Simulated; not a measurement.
Gas-phase electronic energies from the program, PBE0-D4/def2-TZVP geometries. CBS: MP2 limit from def2 TZ/QZ plus the TZ coupled-cluster correction, frozen cores. Functionals use def2-TZVPP. B3LYP here is the variant with VWN-RPA as its local correlation; programs differ in this. Each species was taken in one conformer, which may not be the lowest.

`F[SiH2][SiH2]S` + `C[SiH2]S[SiH2]F` → `C[SiH2][SiH2][SiH2]F` + `F[SiH2]SS`  (redistribution)

CCSD(T)/CBS gives +161.5 kJ/mol.

Task: Another level gave +160.7 kJ/mol. Which?
A. B3LYP-D4/def2-TZVPP
B. B2PLYP/def2-TZVPP
C. PBE0/def2-TZVPP
D. PBE/def2-TZVPP

Result: B. B2PLYP 160.7, PBE0 150.1, B3LYP-D4 154.4, PBE 140.1 kJ/mol.

Largest T1 diagnostic among the species: 0.012.

From PBE to PBE0 (25 % exact exchange), in def2-TZVPP and without D4, ΔE moves by +10.0 kJ/mol. In def2-TZVPP, CCSD(T) changes the Hartree–Fock value by −16.3 kJ/mol (the triples alone add −2.5 kJ/mol) and MP2 changes it by −4.5 kJ/mol.

CCSD(T)/CBS has its own doubt, a few kJ/mol and more with outer-core shells, so smaller differences from it don't rank the levels.

Wall-clock times of runs on species here: PBE0-D4/def2-TZVP vibrational analysis (3 runs), 87 s to 2.8 min each. They ran on 2 to 4 threads of Arm Neoverse V1 or Intel Xeon Platinum 8488C (where recorded). Some shared hosts; development build.
